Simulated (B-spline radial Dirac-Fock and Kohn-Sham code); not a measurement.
# How the binding energies of U⁷²⁺ add up

System: U⁷²⁺, [Ar] 3d2; nuclear rms radius 5.8571 fm (A = 238).

Level of theory: ΔSCF Dirac-Fock with Breit, self-energy and vacuum polarisation, finite nucleus, configuration average; a radial B-spline solver. Correlation energy is missing from these numbers. Energies are counted from the vacuum level.

All terms are in eV, carry their sign (relaxation lowers the binding energy) and add up to the binding energy; ⟨r⟩ is the mean radius of the orbital in the initial state.

```tsv
subshell	−ε (Koopmans)	relaxation	Gaunt	retardation	self-energy	vacuum polarisation	binding energy	⟨r⟩ (bohr)
K	122398.7	-44.47	-533.05	51.61	-341.82	85.23	121616.2	0.014
L1	27712.5	-11.42	-65.00	4.88	-56.87	13.63	27597.7	0.056
L2	26950.9	-15.17	-105.38	8.73	-5.31	1.63	26835.4	0.045
L3	23065.1	-11.37	-65.52	15.04	-5.57	-0.36	22997.3	0.055
M1	10726.5	-1.55	-15.89	1.56	-14.94	3.55	10699.2	0.140
M2	10410.8	-2.00	-25.62	2.36	-1.98	0.50	10384.0	0.131
M3	9397.3	-1.44	-16.34	4.29	-1.87	-0.09	9381.8	0.146
M4,5	8902.3	-1.96	-8.99	1.75	0.30	-0.11	8893.3	0.129
```

For the deepest level, K (1s), the Breit terms make up -0.396 % of the binding energy, QED -0.211 % and orbital relaxation -0.037 %.

Going to the tabulated ground configuration of the next ion removes an electron from M4,5 (3d), computed at 8893.3 eV. NIST lists 9030 ± 70 eV as the ionisation energy of this species (theoretical), +136.73 eV from the computed value. Where a p, d or f shell is open in either ion the computed value averages over both j values and all terms, while the table refers to the lowest levels; that difference holds spin-orbit splitting (largest in heavy or highly charged ions), term energies where several electrons share open shells, and correlation, and it can reach 10 % or more.
